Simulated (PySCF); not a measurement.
Screening by computed properties: pick the candidate that meets the target.

All species are isolated and taken at one optimised geometry, non-relativistic unless stated; the electronic structure was computed with PySCF and density fitting.

The conformers computed, where there is a choice (atom-mapped SMILES and torsion angles):
- `[CH2:1]=[C:2]([SiH3:3])[CH2:4][C:5]#[N:6]`: C1–C2–C4–C5 107°
- `[SiH3:1]/[N:2]=[CH:3]/[C:4]1=[CH:5][CH2:6]1`: N2–C3–C4–C5 -176°
- `[CH:1]#[C:2][Si:3]([NH2:4])([C:5]#[N:6])[C:7]#[N:8]`: H–N4–Si3–C2 74°, H–N4–Si3–C2 -74°
- `[CH2:1]=[C:2]1[CH:3]=[C:4]([SiH:5]([Cl:6])[Cl:7])[C:8]1=[CH2:9]`: C3–C4–Si5–Cl6 121°
- `[CH3:1][C:2](=[O:3])[N:4]([CH3:5])[SiH2:6][C:7]#[N:8]`: C1–C2–N4–C5 1°, C2–N4–Si6–C7 67°
- `[CH2:1]=[N:2][SiH2:3][CH:4]1[CH:5]=[CH:6]1`: C1–N2–Si3–C4 -116°, N2–Si3–C4–C5 -163°
- `[CH:1]#[C:2][C@H:3]([C:4]#[O+:5])[CH:6]([F:7])[F:8]`: C2–C3–C6–F7 -74°
- `[CH2:1]=[N:2][c:3]1[cH:4][c:5]([CH2:6][CH3:7])[n:8][nH:9]1`: C1–N2–C3–C4 1°, C4–C5–C6–C7 80°

**Question.** Wanted: HOMO–LUMO gap above 7.3 eV (PBE0/def2-SVPD) and lowest singlet excitation above 5.5 eV (TDDFT PBE0/def2-SVPD), at GFN2-xTB geometries. Which candidate meets both?
A. `C[Si@@H]1C[C@@H]1C#N`
B. `C/N=C/C#C[SiH3]`
C. `[H]/N=C(\C)C#C[SiH3]`
D. `C(C#N)C([SiH3])=C`
E. `[SiH3]/N=C/C1=CC1`
F. `C#C[C@H]1NC[SiH2]1`
G. `N#C[Si](C#N)(C#C)N`

**Answer.** D. Computed values:
```
             species  HOMO–LUMO gap  lowest singlet excitation
   [SiH3]/N=C/C1=CC1        5.16 eV                    3.39 eV
     C/N=C/C#C[SiH3]        6.05 eV                    4.27 eV
[H]/N=C(\C)C#C[SiH3]        6.35 eV                    4.57 eV
  C#C[C@H]1NC[SiH2]1        6.51 eV                    5.29 eV
  N#C[Si](C#N)(C#C)N        6.95 eV                    5.70 eV
C[Si@@H]1C[C@@H]1C#N        7.09 eV                    6.23 eV
   C(C#N)C([SiH3])=C        7.47 eV                    6.70 eV
```

**Question.** Wanted: smallest rotational constant between 0.9 GHz and 1.5 GHz (GFN2-xTB) and dipole moment above 3 D (PBE0/def2-SVPD), at GFN2-xTB geometries. Which candidate meets both?
A. `C=C([SiH3])CC#N`
B. `C/N=C/C#C[SiH3]`
C. `CC(=O)N(C)[SiH2]C#N`
D. `C=C1C=C([SiH](Cl)Cl)C1=C`
E. `[H]/N=C(\C)C#C[SiH3]`
F. `C=N[SiH2]C1C=C1`

**Answer.** C. Computed values:
```
                 species  smallest rotational constant  dipole moment
C=C1C=C([SiH](Cl)Cl)C1=C                     0.483 GHz         1.74 D
         C/N=C/C#C[SiH3]                     0.806 GHz         1.40 D
    [H]/N=C(\C)C#C[SiH3]                     0.980 GHz         2.32 D
     CC(=O)N(C)[SiH2]C#N                     1.052 GHz         6.48 D
         C=N[SiH2]C1C=C1                     1.404 GHz         0.87 D
         C=C([SiH3])CC#N                     1.545 GHz         3.86 D
```

**Question.** Wanted: static isotropic polarisability between 94 au and 110 au (PBE0/def2-SVPD) and electronic spatial extent ⟨r²⟩ about the centre of nuclear charge above 1100 bohr² (PBE0/def2-SVPD), at GFN2-xTB geometries. Which candidate meets both?
A. `[H]/N=C(\C)C#C[SiH3]`
B. `C/N=C/C#C[SiH3]`
C. `C#C[C@H](C#[O+])C(F)F`
D. `[SiH3]/N=C/C1=CC1`
E. `C=C1C=C([SiH](Cl)Cl)C1=C`
F. `C=C([SiH3])CC#N`
G. `C=Nc1cc(CC)n[nH]1`

**Answer.** G. Computed values:
```
                 species  static isotropic polarisability  electronic spatial extent ⟨r²⟩ about the centre of nuclear charge
   C#C[C@H](C#[O+])C(F)F                          56.7 au                                                          931 bohr²
         C=C([SiH3])CC#N                          77.1 au                                                          811 bohr²
    [H]/N=C(\C)C#C[SiH3]                          86.0 au                                                         1163 bohr²
       [SiH3]/N=C/C1=CC1                          88.2 au                                                         1054 bohr²
         C/N=C/C#C[SiH3]                          91.6 au                                                         1396 bohr²
       C=Nc1cc(CC)n[nH]1                          97.2 au                                                         1413 bohr²
C=C1C=C([SiH](Cl)Cl)C1=C                         126.9 au                                                         2218 bohr²
```

**Question.** Wanted: lowest triplet excitation (Tamm–Dancoff) below 3 eV (TDA PBE0/def2-SVPD) and HOMO energy above -7.7 eV (PBE0/def2-SVPD), at GFN2-xTB geometries. Which candidate meets both?
A. `C1(C([SiH](Cl)Cl)=CC1=C)=C`
B. `CC(=O)N(C)[SiH2]C#N`
C. `[H]/N=C(\C)C#C[SiH3]`
D. `C=C([SiH3])CC#N`
E. `C/N=C/C#C[SiH3]`
F. `C=NC1=CC(CC)=NN1`
G. `C#C[C@H](C#[O+])C(F)F`

**Answer.** A. Computed values:
```
                   species  lowest triplet excitation (Tamm–Dancoff)  HOMO energy
C1(C([SiH](Cl)Cl)=CC1=C)=C                                   2.86 eV     -7.15 eV
          C=NC1=CC(CC)=NN1                                   3.10 eV     -6.80 eV
           C/N=C/C#C[SiH3]                                   3.49 eV     -7.60 eV
      [H]/N=C(\C)C#C[SiH3]                                   3.77 eV     -7.78 eV
     C#C[C@H](C#[O+])C(F)F                                   3.90 eV    -13.88 eV
           C=C([SiH3])CC#N                                   4.27 eV     -8.32 eV
       CC(=O)N(C)[SiH2]C#N                                   5.19 eV     -8.08 eV
```

Cost: 12 timed runs behind this (TDDFT PBE0/def2-SVPD; inputs of 11 to 18 atoms) took 15 to 88 s of wall time each (median 40 s), on one thread of various Arm Neoverse and Intel Xeon processors. The hosts were shared with other jobs, which can slow a run.
